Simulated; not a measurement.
Species: Mt. Configuration: [Rn] 5f14 6d7 7s2 (a chosen configuration; the ground configuration is not known).

Calculated with a radial shooting solver on a logarithmic mesh with Libxc functionals: scalar-relativistic Kohn-Sham, r2SCAN, spin-polarised, spherical densities, finite nucleus; open shells are filled with parallel spins first (spin-orbit coupling, left out, can overturn this in heavy ions); meta-GGA in the generalised Kohn-Sham scheme; Fermi nuclear charge, rms radius 6.02 fm (estimated from 0.836 A^(1/3) + 0.57 fm).

Energy parts (eV):
| part | energy |
|---|---|
| total | -1186278.51 |
| kinetic | 1534498.86 |
| electron-nucleus | -3129744.25 |
| Hartree | 426582.65 |
| exchange-correlation | -17615.77 |

Orbitals (lengths in bohr, moments of r in powers of bohr; r(90%) holds 90 % of the orbital's charge):
orbital  occ.  eigenvalue (eV)   <1/r>  r(90%)       <r^4>
1s down     1        -178650.0   174.5  0.0196   7.408e-08
1s up       1        -178650.0   174.5  0.0196   7.408e-08
2s up       1        -35923.42   41.25  0.0685   9.186e-06
2s down     1        -35923.29   41.25  0.0685   9.186e-06
2p up       3        -27510.26   30.23  0.0709  0.00001058
2p down     3        -27510.14   30.23  0.0709  0.00001058
3s up       1        -9568.126   14.81   0.166   0.0003253
3s down     1        -9568.108   14.81   0.166   0.0003253
3p up       3        -7308.790   11.82   0.182   0.0004642
3p down     3        -7308.768   11.82   0.182   0.0004641
3d up       5        -5851.301   10.67   0.173   0.0003724
3d down     5        -5851.227   10.67   0.173   0.0003724
4s up       1        -2694.471   6.476   0.344    0.006106
4s down     1        -2694.389   6.476   0.344    0.006106
4p up       3        -1961.081   5.355   0.386    0.009606
4p down     3        -1961.027   5.355   0.386    0.009605
4d up       5        -1403.533   4.797   0.407     0.01173
4d down     5        -1403.455   4.797   0.407     0.01173
4f up       7        -874.7264   4.438   0.402     0.01094
4f down     7        -874.6418   4.439   0.402     0.01094
5s up       1        -675.7496   3.035   0.675     0.09207
5s down     1        -675.4863   3.035   0.675     0.09213
5p up       3        -435.7488   2.514   0.780      0.1640
5p down     3        -435.5381   2.513   0.781      0.1641
5d up       5        -235.3645   2.143   0.902      0.2893
5d down     5        -235.1937   2.142   0.902      0.2887
6s up       1        -114.0258   1.351    1.42       1.807
6s down     1        -113.2580   1.359    1.41       1.759
6p up       3         -52.6188   1.031    1.82       4.824
5f up       7         -50.9333   1.678    1.18      0.8814
6p down     3         -50.8710   1.043    1.80       4.655
5f down     7         -50.5803   1.683    1.18      0.8549
7s up       1          -9.0461  0.4857    3.84       94.55
7s down     1          -7.5037  0.4576    4.09       120.8
6d up       5          -6.9892  0.6651    3.00       36.88
6d down     2          -4.8363  0.6497    3.19       48.99

The highest occupied level is 6d down at -4.836 eV. Spin moment in Bohr magnetons: 3. The density falls to 0.001 e/bohr^3 at r = 4.52 bohr.

Timing: the run behind this took 0.42 s of wall time on one thread (processor not recorded).
